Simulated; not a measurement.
Nudged elastic band run: CH4AlFS

input.yaml

```yaml
crystal:
  periodic: [false, false, false]
  atoms:
    - { symbol: F, position_ang: [0.973372, -1.500736, 0.061836] }
    - { symbol: C, position_ang: [0.021067, -0.479901, -0.243582] }
    - { symbol: Al, position_ang: [0.738382, 1.289775, 0.179453] }
    - { symbol: S, position_ang: [-1.5788, -0.773946, 0.647236] }
    - { symbol: H, position_ang: [-0.196539, -0.561538, -1.340488] }
    - { symbol: H, position_ang: [0.001529, 2.18592, 1.128948] }
    - { symbol: H, position_ang: [2.034867, 1.693838, -0.456148] }
    - { symbol: H, position_ang: [-1.901678, -1.910413, -0.033056] }
basis:
  gaussian: { orbitals: STO-3G }
hamiltonian:
  xc: b3lyp
  dispersion: d4
neb:
  order_check: false
  images: 9
  f_tol: 0.05
  max_iterations: 60
  final_atoms:
    - { symbol: F, position_ang: [1.33960083, -1.67300834, 0.26750349] }
    - { symbol: C, position_ang: [0.70291602, -0.63166299, -0.3549041] }
    - { symbol: Al, position_ang: [1.00589302, 1.18018818, 0.20294812] }
    - { symbol: S, position_ang: [-1.42868475, -0.92813913, 0.44505679] }
    - { symbol: H, position_ang: [-1.92511003, 0.02957645, -0.386201] }
    - { symbol: H, position_ang: [-0.20327929, 2.08168962, 0.25642236] }
    - { symbol: H, position_ang: [2.3533138, 1.80711514, -0.05050296] }
    - { symbol: H, position_ang: [-1.75244961, -1.92275993, -0.43612371] }
  initial_path:
    images:
      - { positions_ang: [[0.973372, -1.500736, 0.061836], [0.021067, -0.479901, -0.243582], [0.738382, 1.289775, 0.179453], [-1.5788, -0.773946, 0.647236], [-0.196539, -0.561538, -1.340488], [0.001529, 2.18592, 1.128948], [2.034867, 1.693838, -0.456148], [-1.901678, -1.910413, -0.033056]] }
      - { positions_ang: [[0.98577474, -1.52784949, 0.12383016], [0.05024053, -0.52121067, -0.25363998], [0.75036004, 1.2637145, 0.15336915], [-1.5537467, -0.78651107, 0.58511894], [-0.37112558, -0.39202136, -1.23721462], [-0.02248902, 2.19512715, 1.06318613], [2.09351682, 1.67219266, -0.43855753], [-1.84033084, -1.96044272, -0.05189325]] }
      - { positions_ang: [[0.99817748, -1.55496297, 0.18582432], [0.07941407, -0.56252033, -0.26369796], [0.76233807, 1.23765399, 0.1272853], [-1.52869339, -0.79907615, 0.52300188], [-0.54571215, -0.22250471, -1.13394125], [-0.04650704, 2.20433431, 0.99742426], [2.15216664, 1.65054731, -0.42096706], [-1.77898368, -2.01047244, -0.0707305]] }
      - { positions_ang: [[1.01058023, -1.58207646, 0.24781849], [0.1085876, -0.60383, -0.27375594], [0.77431611, 1.21159349, 0.10120144], [-1.50364009, -0.81164122, 0.46088482], [-0.72029873, -0.05298807, -1.03066787], [-0.07052507, 2.21354146, 0.93166239], [2.21081646, 1.62890197, -0.40337659], [-1.71763652, -2.06050216, -0.08956774]] }
      - { positions_ang: [[1.02298297, -1.60918995, 0.30981265], [0.13776114, -0.64513967, -0.28381392], [0.78629414, 1.18553298, 0.07511759], [-1.47858678, -0.8242063, 0.39876776], [-0.89488531, 0.11652858, -0.92739449], [-0.09454309, 2.22274861, 0.86590053], [2.26946629, 1.60725662, -0.38578613], [-1.65628935, -2.11053188, -0.10840499]] }
      - { positions_ang: [[1.03538571, -1.63630343, 0.37180681], [0.16693467, -0.68644933, -0.2938719], [0.79827218, 1.15947248, 0.04903374], [-1.45353348, -0.83677137, 0.3366507], [-1.06947188, 0.28604522, -0.82412111], [-0.11856111, 2.23195577, 0.80013866], [2.32811611, 1.58561128, -0.36819566], [-1.59494219, -2.1605616, -0.12724224]] }
      - { positions_ang: [[1.09622874, -1.64364441, 0.35094615], [0.27413094, -0.67549207, -0.30607834], [0.83979635, 1.16361562, 0.07981662], [-1.44856373, -0.85504492, 0.35833192], [-1.24059951, 0.23475147, -0.73653709], [-0.13550475, 2.20190254, 0.6913954], [2.33315565, 1.62991205, -0.30465712], [-1.62644368, -2.11300127, -0.18901853]] }
      - { positions_ang: [[1.15707176, -1.6509854, 0.33008548], [0.38132721, -0.6645348, -0.31828478], [0.88132051, 1.16775876, 0.11059949], [-1.44359399, -0.87331848, 0.38001314], [-1.41172714, 0.18345771, -0.64895307], [-0.15244838, 2.17184931, 0.58265214], [2.33819519, 1.67421282, -0.24111858], [-1.65794516, -2.06544093, -0.25079483]] }
      - { positions_ang: [[1.21791478, -1.65832638, 0.30922482], [0.48852348, -0.65357753, -0.33049122], [0.92284468, 1.1719019, 0.14138237], [-1.43862424, -0.89159203, 0.40169435], [-1.58285477, 0.13216396, -0.56136905], [-0.16939202, 2.14179608, 0.47390888], [2.34323472, 1.7185136, -0.17758004], [-1.68944664, -2.0178806, -0.31257112]] }
      - { positions_ang: [[1.27875781, -1.66566736, 0.28836416], [0.59571975, -0.64262026, -0.34269766], [0.96436885, 1.17604504, 0.17216525], [-1.4336545, -0.90986558, 0.42337557], [-1.7539824, 0.0808702, -0.47378503], [-0.18633565, 2.11174285, 0.36516562], [2.34827426, 1.76281437, -0.1140415], [-1.72094813, -1.97032026, -0.37434742]] }
      - { positions_ang: [[1.33960083, -1.67300834, 0.26750349], [0.70291602, -0.63166299, -0.3549041], [1.00589302, 1.18018818, 0.20294812], [-1.42868475, -0.92813913, 0.44505679], [-1.92511003, 0.02957645, -0.386201], [-0.20327929, 2.08168962, 0.25642236], [2.3533138, 1.80711514, -0.05050296], [-1.75244961, -1.92275993, -0.43612371]] }
```

Command:

```bash
$ dft run input.yaml --threads 1 --pin off --max-ram 2048MiB --backend cpu --events-out ev --progress --plain --runs-dir out
```

Output, in part (warnings, iteration lines, the closing report on the highest movable image, with atoms numbered from 0):

```
NEB end point (image 0): max|allowed force component| = 1.568e-2 eV/Å (the criterion of neb.relax_end_points is 1.000e-2)
NEB end point (image 10): max|allowed force component| = 2.276e-2 eV/Å (the criterion of neb.relax_end_points is 1.000e-2)
NEB iter   1: max|band force component| = 4.903e0 eV/Å  barrier→ = 7.3296 eV  barrier← = 3.5268 eV  Δτ_max = 0.2000 Å  (289 SCF iters)
NEB iter   2: max|band force component| = 3.171e0 eV/Å  barrier→ = 5.1712 eV  barrier← = 1.3685 eV  Δτ_max = 0.2000 Å  (273 SCF iters)
NEB iter   3: max|band force component| = 2.723e0 eV/Å  barrier→ = 4.6591 eV  barrier← = 0.8563 eV  Δτ_max = 0.2000 Å  (262 SCF iters)
NEB iter   4: max|band force component| = 1.734e0 eV/Å  barrier→ = 4.3116 eV  barrier← = 0.5089 eV  Δτ_max = 0.2000 Å  (244 SCF iters)
NEB iter   5: max|band force component| = 1.750e0 eV/Å  barrier→ = 4.1626 eV  barrier← = 0.3598 eV  Δτ_max = 0.0919 Å  (233 SCF iters)
NEB iter   6: max|band force component| = 7.886e-1 eV/Å  barrier→ = 4.1274 eV  barrier← = 0.3247 eV  Δτ_max = 0.1008 Å  (237 SCF iters)
NEB iter   7: max|band force component| = 5.756e-1 eV/Å  barrier→ = 4.0706 eV  barrier← = 0.2678 eV  Δτ_max = 0.0992 Å  (230 SCF iters)
NEB iter   8: max|band force component| = 5.574e-1 eV/Å  barrier→ = 4.0974 eV  barrier← = 0.2946 eV  Δτ_max = 0.0495 Å  (226 SCF iters)
NEB iter   9: max|band force component| = 5.784e-1 eV/Å  barrier→ = 4.0753 eV  barrier← = 0.2726 eV  Δτ_max = 0.0503 Å  (226 SCF iters)
NEB iter  10: max|band force component| = 5.121e-1 eV/Å  barrier→ = 4.0468 eV  barrier← = 0.2440 eV  CI = image 6  Δτ_max = 0.0499 Å  (238 SCF iters)
NEB iter  11: max|band force component| = 4.005e-1 eV/Å  barrier→ = 4.0306 eV  barrier← = 0.2279 eV  CI = image 6  Δτ_max = 0.0986 Å  (224 SCF iters)
NEB iter  12: max|band force component| = 4.064e-1 eV/Å  barrier→ = 4.0408 eV  barrier← = 0.2380 eV  CI = image 6  Δτ_max = 0.0992 Å  (233 SCF iters)
NEB iter  13: max|band force component| = 2.289e-1 eV/Å  barrier→ = 4.0402 eV  barrier← = 0.2374 eV  CI = image 6  Δτ_max = 0.0993 Å  (238 SCF iters)
NEB iter  14: max|band force component| = 4.161e-1 eV/Å  barrier→ = 4.0373 eV  barrier← = 0.2345 eV  CI = image 6  Δτ_max = 0.0474 Å  (226 SCF iters)
NEB iter  15: max|band force component| = 7.471e-1 eV/Å  barrier→ = 4.0364 eV  barrier← = 0.2336 eV  CI = image 6  Δτ_max = 0.0235 Å  (231 SCF iters)
NEB iter  16: max|band force component| = 8.481e-2 eV/Å  barrier→ = 4.0362 eV  barrier← = 0.2335 eV  CI = image 6  Δτ_max = 0.0209 Å  (228 SCF iters)
NEB iter  17: max|band force component| = 1.870e-1 eV/Å  barrier→ = 4.0361 eV  barrier← = 0.2333 eV  CI = image 6  Δτ_max = 0.0105 Å  (197 SCF iters)
NEB iter  18: max|band force component| = 5.032e-2 eV/Å  barrier→ = 4.0361 eV  barrier← = 0.2333 eV  CI = image 6  Δτ_max = 0.0082 Å  (193 SCF iters)
NEB iter  19: max|band force component| = 1.550e-2 eV/Å  barrier→ = 4.0360 eV  barrier← = 0.2333 eV  CI = image 6  Δτ_max = 0.0000 Å  (387 SCF iters)
Total energy: -20994.95677071 eV, -771.5504304309 hartree
Atom 0 at     1.091910    -1.617626    -0.045839 Å, force     0.000724    -0.002077     0.001004 eV/Å
Atom 1 at     0.577726    -0.477307    -0.583438 Å, force    -0.002044     0.003021    -0.001940 eV/Å
Atom 2 at     1.016266     1.224772     0.258184 Å, force    -0.000058    -0.000443     0.000107 eV/Å
Atom 3 at    -1.738171    -0.640014     0.374349 Å, force    -0.000766     0.000070     0.003136 eV/Å
Atom 4 at    -1.415522    -0.496936    -0.955906 Å, force     0.001281    -0.000729    -0.002383 eV/Å
Atom 5 at    -0.096853     2.191431     0.558841 Å, force     0.000152     0.000416    -0.000405 eV/Å
Atom 6 at     2.420062     1.752592     0.107560 Å, force     0.000555     0.000055     0.000626 eV/Å
Atom 7 at    -1.763218    -1.993912     0.230448 Å, force     0.000156    -0.000313    -0.000145 eV/Å
Dipole moment:    -0.206197    -0.275575     0.138968 e Å
```

The forces met the threshold. A structure lower than the first end lies on the path between it and the top, so the climb from that side starts below the end, which may itself be a saddle point or a shallow side well. Neighbouring images differ by up to 2.3 eV, so the band resolves the path poorly. A vibrational analysis at the climbing image gives one clearly imaginary mode, 697i cm⁻¹: a first-order saddle point. The orbitals stay closed-shell, which can raise the energy where a bond breaks towards radicals; this wasn't checked here. Limits of this set-up: minimal basis.

Final band (atoms are numbered from 1 in the order of the input):

| image | path coordinate (Å) | energy (kJ/mol) | C2–H5 (Å) | S4–H5 (Å) |
| --- | --- | --- | --- | --- |
| 0 | 0.00 | 0.0 | 1.12 | 2.43 |
| 1 | 0.51 | -0.5 | 1.12 | 2.43 |
| 2 | 1.01 | 0.6 | 1.12 | 2.42 |
| 3 | 1.52 | 0.5 | 1.12 | 2.40 |
| 4 | 2.03 | 112.4 | 1.13 | 2.00 |
| 5 | 2.53 | 334.5 | 1.41 | 1.60 |
| 6 | 3.04 | 389.4 | 2.03 | 1.38 |
| 7 | 3.47 | 376.3 | 2.46 | 1.36 |
| 8 | 3.89 | 368.6 | 2.70 | 1.36 |
| 9 | 4.32 | 367.2 | 2.71 | 1.36 |
| 10 | 4.75 | 366.9 | 2.71 | 1.36 |

Time of the run: 2.3 min on 1 thread of AMD EPYC 9R45 96-Core Processor (Zen 5), with other jobs on the host, peak memory 0.11 GiB.
